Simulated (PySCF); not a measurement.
C₂H₆Al₂F₄O₂, neutral, multiplicity 1. Atoms are numbered in the order given.

```xyz
16

Al     0.0000     0.0000     1.3774
Al     0.0000     0.0000    -1.3774
O     -0.4560     1.1171     0.0000
C     -0.4719     2.5530     0.0000
H      0.0511     2.9205     0.8948
H     -1.5120     2.9093     0.0000
H      0.0511     2.9205    -0.8948
F      1.2430     0.6884     2.2389
F     -1.2430    -0.6884     2.2389
O      0.4560    -1.1171     0.0000
C      0.4719    -2.5530     0.0000
H     -0.0511    -2.9205    -0.8948
H     -0.0511    -2.9205     0.8948
H      1.5120    -2.9093     0.0000
F      1.2430     0.6884    -2.2389
F     -1.2430    -0.6884    -2.2389
```

Coordinates come from a r2SCAN-D4/def2-SVP optimisation. The isomer is the one that the SMILES or the coordinates give; other isomers of the formula were not compared. One conformer was computed; it need not be the lowest.

Calculation: PySCF with KT2/pcSseg-1.

GIAO shieldings, no solvent; atoms alike by connectivity are averaged. δ = σ(ref) − σ: ¹⁷O against H2O (σ = 330.4 ppm); ¹³C against TMS (σ = 185.1 ppm); ¹H against TMS (σ = 31.47 ppm); ¹⁹F against CFCl3 (σ = 127.1 ppm), references at their B3LYP-D3(BJ)/def2-TZVP geometries, non-relativistic.

```json
[
 {"nucleus": "¹⁷O", "atoms": "O3, O10", "count": "2", "δ (ppm)": "17.4"},
 {"nucleus": "¹³C", "atoms": "C4, C11", "count": "2", "δ (ppm)": "59.3"},
 {"nucleus": "¹H", "atoms": "H5, H6, H7, H12, H13, H14", "count": "6", "δ (ppm)": "4.20"},
 {"nucleus": "¹⁹F", "atoms": "F8, F9, F15, F16", "count": "4", "δ (ppm)": "-251.4"}
]
```
